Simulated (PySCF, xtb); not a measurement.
Ga(H)(Me)2(OH2) (C2H9GaO), SMILES O.[GaH]([CH3])[CH3] (of its parts, which are bonded in the computed structure), neutral, multiplicity 1.

xtb with GFN2-xTB at its own geometry gives an orbital gap of 6.27 eV and a dipole moment of 4.83 D.

Coordinates come from a B3LYP-D3(BJ)/def2-SVP optimisation. The structure was generated by enumeration; whether it is a known compound was not checked.

What does PBE/def2-TZVP (PySCF) give? (An estimate is asked for; the answer gives what the named calculation found.)

gap 4.72 eV (levels -5.87 and -1.15 eV), dipole 3.33 D.
